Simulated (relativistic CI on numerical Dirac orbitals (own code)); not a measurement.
**Cm⁶¹⁺: sensitivity of the levels to the model**

Base calculation: Dirac-Coulomb-Breit CI, KLI orbitals optimised for each configuration, a model potential for QED, unscaled Slater integrals.

CI space (outside the closed core [Ar] 3d10): 4s²4p⁵, 4s²4p⁴4d, 4s4p⁶, 4s²4p⁴4f, 4s4p⁵4d, 4s4p⁵4f, 4s²4p³4d4f, 4s4p⁴4d², 4p⁶4d, 4p⁶4f, 4s4p⁴4f², 4p⁵4d4f, 4s²4p⁴5s, 4s²4p³4f5s, 4s²4p⁴5p, 4s4p⁴4d5s, 4p⁶5s, 4s²4p⁴5d, 4s4p⁵5s, 4s²4p⁴5f, 4s4p⁵5p, 4s²4p⁴5g, 4p⁵4f5s, 4s4p⁵5d, 4s²4p⁴6s, 4s4p⁵5f, 4s4p⁵5g, 4s²4p³4d², 4s²4p²4d³, 4s²4p²4d²4f, 4s4p³4d³, 4s4p³4d²4f, 4s²4p²4d²5s, 4p⁵4d², 4p⁴4d³, 4p⁴4d²4f, 4p⁴4d²5s, 4p⁵4d5s, 4p⁴4d4f5s, 4p⁴4d5s², 4s²4p³5s², 4s²4p²4d5s², 4s²4p²4f5s², 4s4p³4d5s², 4s4p³4f5s². Double excitations out of closed p, d and f shells are left out; levels of such configurations are missing from the list, as are those of other unlisted configurations, and high levels can miss mixing partners. These lack a partner that the ground configuration has and come out too high: 4s²4p⁴5p, 4s²4p⁴5d, 4s4p⁵5s, 4s²4p⁴5f, 4s4p⁵5p.

The lowest level and the first level of each name with at least 55 % of one term (blank where a level has no safe partner in the second run):

| Level | Base (eV) | Shift (eV) |
| --- | --- | --- |
| 4s²4p⁵ ²P°3/2 | 0.000 | 0.000 |
| 4s²4p⁴4d ²D3/2 | 250.004 |  |
| 4s²4p⁴4d ⁴F9/2 | 309.783 | -96.899 |
| 4s²4p⁴4d ²P1/2 | 315.896 | -101.869 |
| 4s²4p⁴4d ²D5/2 | 328.994 |  |
| 4s²4p⁵ ²P°1/2 | 383.822 | -383.822 |
| 4s4p⁶ ²S1/2 | 557.178 | -425.906 |
| 4s²4p⁴4d ⁴D1/2 | 606.414 |  |
| 4s²4p⁴4d ²G7/2 | 620.124 | -398.912 |

At this charge energies of transitions that change n are usually good to better than 1 %, and those within a shell (Δn = 0) to a few per cent.

Task: One thing was changed in a second run, which moved the levels as shown. Which?
A. non-relativistic limit
B. Breit term removed
C. QED terms removed
D. configuration mixing switched off

Result: A. Non-relativistic limit. Without relativity the fine structure collapses and s electrons lose their extra binding.

LS names give the leading component of a level, which can be under half, so a name can repeat, a term be missing and a line seem to break the LS rules.

Of two timed runs behind this, the shorter needed 12 s of wall time and the longer 15 s, on one thread of AMD EPYC 7R13 (Zen 3). The hosts were shared with other jobs.
